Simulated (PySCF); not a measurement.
Constitutional and geometric isomers with formula CH4OSi2. All species are isolated molecules in the gas phase. One relaxed conformer stands for each flexible species; it need not be the lowest. Strings in code marks are SMILES of the structures as drawn. `[SiH3]C1=[SiH]O1` relaxed to an acylsilylene, with a C=O double bond, a single Si–C bond and only a long, weak O…Si contact in place of the ring bond. All members: neutral, multiplicity 1. Level: TPSSh-D3(BJ)/def2-TZVP // B3LYP-D3(BJ)/def2-TZVP (PySCF). Delta-SCF ions had no search for a lower state.  The removal energy is E(N − 1 electrons) − E(N electrons) at the parent's geometry; ε(HOMO) is measured against the vacuum level.

```csv
species,−ε(HOMO) (eV),vertical ionisation energy (Delta-SCF) (eV)
`C1=[SiH][SiH2]O1`,5.72,8.15
`O=C[SiH]=[SiH2]` (O–C–Si–Si torsion 21°),5.89,withheld
`[SiH3]C1=[SiH]O1`,6.07,8.59
`O=C=[SiH][SiH3]`,6.28,8.66
`O=[Si]1C[SiH2]1`,6.52,9.03
`C=[SiH][SiH]=O` (C–Si–Si–O torsion 180°),6.81,9.14
```

### Question
Fit vertical ionisation energy (Delta-SCF) = a + b·x to the 5 complete rows by least squares, with x = −ε(HOMO) in eV. Give a, b and the rms residual, and predict the withheld value.

### Answer
Means of the 5 rows: x̄ = 6.28, ȳ = 8.714 eV. Σ(x − x̄)² = 0.6962 and Σ(x − x̄)(y − ȳ) = 0.6435, so b = 0.924 and a = ȳ − b·x̄ = 2.911 eV. The rms residual is 0.068 eV. At x = 5.89 the line gives 8.35 eV. The run for `O=C[SiH]=[SiH2]` (O–C–Si–Si torsion 21°) gave 8.14 eV, so the line is off by 0.21 eV, more than twice the rms residual.

Codes: PySCF.
